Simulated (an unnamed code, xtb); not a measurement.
One start, two levels: H6NSi3, drawn as [SiH2]N1[SiH2][SiH2]1.

```xyz
10

Si    -0.2749     0.8742    -1.5391
Si     1.0140    -0.6922     0.5527
Si    -1.1310    -0.3202     0.9776
N     -0.3573    -0.6591    -0.6095
H      0.7228     0.7426    -2.6110
H      0.0789     2.0182    -0.6812
H      1.8803     0.4968     0.4899
H      1.4798    -2.0660     0.7920
H     -1.5206     1.0871     1.1668
H     -1.8920    -1.4812     1.4619
```
Charge 0, spin multiplicity 2.

With GFN2-xTB as run in xtb 6.7.1 the first stationary point (minimum) lies 0.95 eV below the start; the intended bonds are there; point group Cs.

### Question
What does B3LYP (VWN5)-D3(BJ)/def2-TZVP, unrestricted (unnamed code) give from the same start?

### Answer
The same connectivity: the first stationary point (minimum) lies 0.84 eV below the start; the intended bonds are there; point group Cs.
Bond lengths (Å): Si1–N4 1.722, Si1–H5 1.492, Si1–H6 1.492, Si2–Si3 2.224, Si2–N4 1.760, Si2–H7 1.480, Si2–H8 1.481, Si3–N4 1.760, Si3–H9 1.480, Si3–H10 1.481; angles (°): N4–Si1–H5 109.3, N4–Si1–H6 109.3, H5–Si1–H6 110.2, Si3–Si2–N4 50.8, Si3–Si2–H7 124.6, Si3–Si2–H8 123.9, N4–Si2–H7 115.5, N4–Si2–H8 115.8, H7–Si2–H8 110.3, Si2–Si3–N4 50.8, Si2–Si3–H9 124.6, Si2–Si3–H10 123.9, N4–Si3–H9 115.5, N4–Si3–H10 115.8 (the first ones only). GFN2-xTB: This xTB method has no spin polarisation; the multiplicity only sets the occupations.
B3LYP (VWN5)-D3(BJ): Another start of this set ends 0.59 eV lower at this level (N1[SiH2][SiH][SiH2]1; Cs).
B3LYP (VWN5)-D3(BJ): <S²> = 0.75. Bonds are judged by distance (1.2 times the sum of covalent radii, 1.32 for bridging hydrogen, 1.5 where pieces are held stiffly; atoms across a flat four-ring of two O, N, S or halogen bridges, and doubly bridged s-block atoms, are not joined).
